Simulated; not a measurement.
Method: PBE-D3(BJ)/def2-SVP // B3LYP-D3(BJ)/def2-SVP. All species are isolated molecules in the gas phase. One relaxed conformer stands for a flexible species; it need not be the lowest.

Reference species: adamantane-like cage (HSi)3(n-butylSi)O6 (neutral, multiplicity 1).

| Quantity | Result |
|---|---|
| HOMO–LUMO gap | 7.45 eV |
| HOMO | -7.35 eV |
| LUMO | 0.10 eV |

After one change: the HOMO–LUMO gap drops by 1.83 eV; the HOMO rises by 0.98 eV; the LUMO falls by 0.85 eV.

**Question.** What was changed between the two runs? The new species is one of these.
(A) adamantane-like cage (HSi)3(2,2,2-trifluoroethylSi)O6
(B) adamantane-like cage (HSi)3(phenylSi)O6
(C) adamantane-like cage (HSi)3(tert-butylSi)O6
(D) adamantane-like cage (HSi)3(but-3-enylSi)O6

**Answer.** D, adamantane-like cage (HSi)3(but-3-enylSi)O6
